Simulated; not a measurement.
Species: the seaborgium ion Sg+. Configuration: [Rn] 5f14 6d2 7s2 6f1 (not the ground configuration).

Method: scalar-relativistic Kohn-Sham, BLYP, spin-unpolarised, spherical densities, point nucleus; computed with a radial shooting solver on a logarithmic mesh with Libxc functionals.

Energy parts (eV):
total: -1103015.58
kinetic: 1412624.30
electron-nucleus: -2896610.52
Hartree: 397738.20
exchange-correlation: -16767.55

Orbitals (lengths in bohr, moments of r in powers of bohr; r(max) is where P^2 peaks):
\begin{tabular}{lrrrrr}
orbital & occ. & eigenvalue (eV) & <r> & r(max) & <r^4> \\ \hline
1s & 2 & -166563.6 & 0.01081 & 0.006025 & 8.656e-08 \\
2s & 2 & -33030.65 & 0.04539 & 0.03796 & 0.00001096 \\
2p & 6 & -25616.74 & 0.04466 & 0.03433 & 0.00001216 \\
3s & 2 & -8715.440 & 0.1180 & 0.1090 & 0.0003880 \\
3p & 6 & -6723.142 & 0.1263 & 0.1161 & 0.0005381 \\
3d & 10 & -5395.135 & 0.1159 & 0.09577 & 0.0004271 \\
4s & 2 & -2415.699 & 0.2524 & 0.2417 & 0.007363 \\
4p & 6 & -1770.847 & 0.2796 & 0.2667 & 0.01139 \\
4d & 10 & -1264.829 & 0.2887 & 0.2692 & 0.01388 \\
4f & 14 & -773.4504 & 0.2762 & 0.2283 & 0.01323 \\
5s & 2 & -598.1232 & 0.5045 & 0.4862 & 0.1126 \\
5p & 6 & -387.7418 & 0.5794 & 0.5516 & 0.2007 \\
5d & 10 & -208.9969 & 0.6617 & 0.6104 & 0.3661 \\
5f & 14 & -45.4800 & 0.8602 & 0.7034 & 1.414 \\
6s & 2 & -107.1561 & 1.075 & 0.9945 & 2.361 \\
6p & 6 & -55.8105 & 1.357 & 1.215 & 6.305 \\
6d & 2 & -17.2288 & 2.035 & 1.667 & 37.92 \\
6f & 1 & -2.3509 & 7.739 & 6.840 & 7755 \\
7s & 2 & -18.6763 & 2.643 & 2.358 & 88.79 \\
7p & 0 & -9.9846 & 3.640 & 3.203 & 330.5 \\
7d & 0 & -4.0070 & 6.379 & 5.603 & 3162 \\
\end{tabular}

The highest occupied level is 6f at -2.351 eV. The configuration is held as typed, so some empty levels lie below it. The density falls to 0.001 e/bohr^3 at r = 4.44 bohr. Summed over all electrons, <r^2> = 132.4 bohr^2, which gives a Langevin (diamagnetic) susceptibility term of -105 x 10^-6 cm^3/mol.

The calculation behind this needed 0.33 s (wall time) on one thread (processor not recorded).
